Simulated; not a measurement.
The numbers below are computed, except where a source is named.
Co IV, configuration [Ne] 3s1 3p6 3d7 (not the ground configuration).

Level of theory: non-relativistic Kohn-Sham, SCAN, spin-polarised, spherical densities, point nucleus; open shells are filled with parallel spins first; meta-GGA in the generalised Kohn-Sham scheme (a radial shooting solver on a logarithmic mesh with Libxc functionals).

Energy parts (eV):
total: -37474.020
kinetic: 37447.269
electron-nucleus: -88377.044
Hartree: 15035.641
exchange-correlation: -1579.885

Orbitals (lengths in bohr, moments of r in powers of bohr; r(max) is where P^2 peaks):
orbital  occ.  eigenvalue (eV)   r(max)
1s up       1        -7585.556  0.03750
1s down     1        -7584.809  0.03751
2s up       1        -935.4160   0.2157
2s down     1        -932.5503   0.2156
2p up       3        -815.9775   0.1733
2p down     3        -813.5355   0.1732
3s up       1        -146.0560   0.6734
3p up       3        -109.4275   0.6778
3p down     3        -101.9834   0.6824
3d up       5         -49.0966   0.6506
3d down     2         -42.9817   0.6596

The highest occupied level is 3d down at -42.982 eV. Virial ratio -V/T = 2.00071. Spin moment in Bohr magnetons: 4. The electron density at the nucleus is 1.329e+04 e/bohr^3. The density falls to 0.001 e/bohr^3 at r = 2.70 bohr. Summed over all electrons, <r^2> = 13.29 bohr^2, which gives a Langevin (diamagnetic) susceptibility term of -10.5 x 10^-6 cm^3/mol.

Empty levels of this run are not shown, since the potential may be unsettled where no density lies.

Timing: the run behind this took 0.12 s on one thread (processor not recorded).
